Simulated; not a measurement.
A set of 12 reactions (ligand exchange), with CCSD(T)/CBS values in kJ/mol:

```
                                                            reaction      ΔE
                       `FB(F)B(F)F` + `N=C=O` → `O=C=NB(F)F` + `FBF`  -126.8
              `C[O][Zn][Cl]` + `O[SiH3]` → `C[O][Zn][O][SiH3]` + HCl    72.9
                   `C[N](C)[Mg][F]` + NH₃ → `C[N](C)[Mg][NH2]` + H–F   120.5
    `O[Si]([SiH3])([SiH3])Cl` + CH₃OH → `CO[Si](O)([SiH3])Cl` + SiH₄  -121.5
                          `OB1N[SiH2]1` + HCl → `ClB1N[SiH2]1` + H₂O    15.8
                                     `C#CBBC` + PH₃ → `C#CBP` + `BC`   -34.4
                                     `NB(N)S` + NH₃ → `NB(N)N` + H₂S   -12.6
                     `C[SiH2]B(O)Cl` + `CSS` → `C[SiH2]SSC` + `OBCl`   -92.3
                   `CS[Si]O[SiH3]` + `BCO` → `BCO[SiH3]` + `CS[Si]O`     7.1
                       `[OH][Cd][OH]` + CH₃SH → `C[S][Cd][OH]` + H₂O   -79.5
                     `N[SiH2][InH2]` + H–F → `[F][InH2]` + `N[SiH3]`   -56.1
`C=C(Cl)O[SiH3]` + `C[O][Zn][OH]` → `C[O][Zn][O][SiH3]` + `C=C(O)Cl`   -19.6
```

Program: an electronic-structure code. Geometries: PBE0-D4/def2-TZVP. ΔE: electronic, gas phase. CBS: MP2 limit from def2 TZ/QZ plus the TZ coupled-cluster correction, frozen cores. This one scheme is used for every species. DFT in def2-TZVPP. B3LYP here is the variant with VWN-RPA as its local correlation; programs differ in this. Elements past krypton have def2 core potentials. For Cd, In, Mg outer-core shells are correlated without core-valence functions, which leaves a few kJ/mol of doubt a bond. Scalar relativity is left out up to krypton. One conformer a species, not always the lowest. Close contacts that the SMILES don't draw, and that count in the energies: O···B 1.68 Å in `BCO`.

**Question.** Give the mean, mean absolute and largest difference (level minus CCSD(T)/CBS, kJ/mol) for: PBE-D4, B3LYP-D4, ωB97M-V, B2PLYP, PBE, r2SCAN, PBE0, B3LYP, HF/def2-TZVPP, SCS-MP2/def2-TZVPP, CCSD/def2-TZVPP, SCS-MP2/def2-QZVPP, HF/CBS(def2), CCSD/CBS(def2). (Estimate.)

**Answer.** The calculation gave: 
```json
{"level": "PBE-D4", "mean": "6.4", "mean absolute": "6.4", "largest": "22.8"}
{"level": "B3LYP-D4", "mean": "0.8", "mean absolute": "3.5", "largest": "6.6"}
{"level": "ωB97M-V", "mean": "0.4", "mean absolute": "2.9", "largest": "5.7"}
{"level": "B2PLYP", "mean": "-0.5", "mean absolute": "4.3", "largest": "-11.1"}
{"level": "PBE", "mean": "6.6", "mean absolute": "6.6", "largest": "23.6"}
{"level": "r2SCAN", "mean": "1.6", "mean absolute": "3.5", "largest": "-8.3"}
{"level": "PBE0", "mean": "3.9", "mean absolute": "4.5", "largest": "16.5"}
{"level": "B3LYP", "mean": "1.1", "mean absolute": "6.2", "largest": "-13.8"}
{"level": "HF/def2-TZVPP", "mean": "-6.6", "mean absolute": "13.9", "largest": "-29.6"}
{"level": "SCS-MP2/def2-TZVPP", "mean": "-2.5", "mean absolute": "4.5", "largest": "-11.1"}
{"level": "CCSD/def2-TZVPP", "mean": "-0.2", "mean absolute": "3.7", "largest": "6.1"}
{"level": "SCS-MP2/def2-QZVPP", "mean": "-2.7", "mean absolute": "4.1", "largest": "-9.6"}
{"level": "HF/CBS(def2)", "mean": "-6.6", "mean absolute": "15.0", "largest": "-30.1"}
{"level": "CCSD/CBS(def2)", "mean": "-0.6", "mean absolute": "2.2", "largest": "-5.6"}
```

The largest T1 diagnostic in the set is 0.018, for `N=C=O` (customary mark 0.02).

CCSD(T)/CBS is a level of theory with its own doubt, and the functionals carry their triple-zeta basis error, so these figures describe this set and don't rank the functionals.

Wall times of runs on species here (2 to 13 atoms): PBE-D4/def2-TZVPP single point (43 runs), 0.2 to 8.5 s each on 2 to 4 threads, plus one NVIDIA H100 GPU for 3 of the runs; B3LYP-D4/def2-TZVPP single point (43 runs), 0.25 to 20 s each on 2 to 4 threads, plus one NVIDIA H100 GPU for 3 of the runs; wB97M-V/def2-TZVPP single point (43 runs), 0.55 to 68 s each on 2 to 4 threads, plus one NVIDIA H100 GPU for 3 of the runs; MP2/def2-QZVPP single point (23 runs), 1.9 to 75 s each on 2 to 4 threads, plus one NVIDIA H100 GPU for 3 of the runs; CCSD(T)/def2-TZVPP single point (40 runs), 0.25 s to 9.9 min each on 2 to 4 threads, plus one NVIDIA H100 GPU for 5 of the runs; PBE0-D4/def2-TZVP vibrational analysis (38 runs), 0.8 s to 7.4 min each on 2 to 4 threads, plus one NVIDIA H100 GPU for 3 of the runs. They ran on various AMD EPYC, Arm Neoverse and Intel Xeon processors (where recorded). Some hosts and some GPUs were shared, and the program was a development build.
